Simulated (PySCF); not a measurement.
Cu (SMILES [Cu]), doublet.

Input for PySCF:
```python
from pyscf import gto, scf, dft

mol = gto.M(
    atom='''
Cu    0.00000000    0.00000000    0.00000000
''',
    basis='def2-svp',
    spin=1,
    verbose=4,
)

mf = dft.UKS(mol)
mf.xc = 'm062x'
mf.kernel()
```

Task: Give the number of basis functions at the level M062X/def2-SVP in PySCF.

Result: 31

Task: Give the <S^2> at the level M062X/def2-SVP.

Result: 0.750

Task: What HOMO energy does M062X/def2-SVP give?

Result: -5.34 eV

Task: Estimate the total energy that M062X/def2-SVP returns for this input.

Result: -1640.1981 Eh

These values belong to the state on which the SCF converged, which isn't shown to be the lowest. M06-2X was made for main-group chemistry and isn't recommended for transition metals such as Cu.
